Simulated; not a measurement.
Results of a calculation; reference values are marked as such.
Polarisability of the americium ion Am3+, [Rn] 5f6, at imaginary frequency. Level of theory: non-relativistic Kohn-Sham, PBE, spin-unpolarised, spherical densities, point nucleus; relativity is left out, which matters for an element this heavy (a radial shooting solver on a logarithmic mesh with Libxc functionals). Response by self-consistent Sternheimer equations with the Hartree and adiabatic LDA kernel.

w (hartree)  alpha1(iw) (bohr^3)
0.00266                    8.508
0.0143                     8.506
0.0360                     8.497
0.0697                     8.465
0.118                      8.387
0.186                      8.219
0.280                      7.893
0.413                      7.322
0.605                      6.416
0.892                      5.154
1.35                       3.677
2.12                       2.274
3.59                       1.179
6.94                      0.4600
17.5                      0.1067

Static values: alpha1 = 8.508 bohr^3 (1.261 angstrom^3; uncoupled 17.00).

Time and hardware: the calculation behind this took 2.2 s (wall time) on one thread (processor not recorded).
